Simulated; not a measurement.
Program: an electronic-structure code. Geometries: PBE0-D4/def2-TZVP. ΔE: electronic, gas phase. CCSD(T)/CBS is the MP2 limit (def2-TZVPP, def2-QZVPP) plus CCSD(T) − MP2 in def2-TZVPP, frozen cores. This one scheme is used for every species. Functionals use def2-TZVPP. For Se outer-core shells are correlated without core-valence functions, which leaves a few kJ/mol of doubt a bond. Scalar relativity is left out up to krypton. One conformer a species, not always the lowest.

Consider the ligand exchange at a B–C bond: `C=CB(O)[SeH]` + NH₃ → `NB(O)[SeH]` + `C=C`.

| level | ΔE (kcal/mol) |
| --- | --- |
| ωB97X-V | -18.7 |
| B2PLYP | -18.9 |

Task: What does CCSD(T)/CBS give? (An estimate is asked.)

Result: The calculation gave: -17.6 kcal/mol. The listed levels differ from it by -1.1, -1.3 kcal/mol.

Largest T1 diagnostic among the species: 0.012.

From PBE to PBE0 (25 % exact exchange), in def2-TZVPP and without D4, ΔE moves by −1.0 kcal/mol. The D4 term adds +1.2 kcal/mol with B3LYP and +0.7 kcal/mol with PBE0; it sums over pairs of atoms, weighted by their polarisabilities, and B3LYP, whose exchange is more repulsive, gets the larger term. In def2-TZVPP, CCSD(T) changes the Hartree–Fock value by +4.5 kcal/mol (the triples alone add +0.9 kcal/mol) and MP2 changes it by +4.7 kcal/mol.

B3LYP here is the variant with VWN-RPA as its local correlation; programs differ in this.

CCSD(T)/CBS has its own doubt, a few kJ/mol and more with outer-core shells, so smaller differences from it don't rank the levels.

Wall times of runs on species here (4 to 10 atoms): PBE0-D4/def2-TZVPP single point (4 runs), 0.46 to 3.7 s each; CCSD(T)/def2-TZVPP single point (4 runs), 1.6 s to 4 min each. They ran on 2 to 4 threads of various AMD EPYC, Arm Neoverse and Intel Xeon processors. The hosts were shared, so the times are rough. The program was a development build.
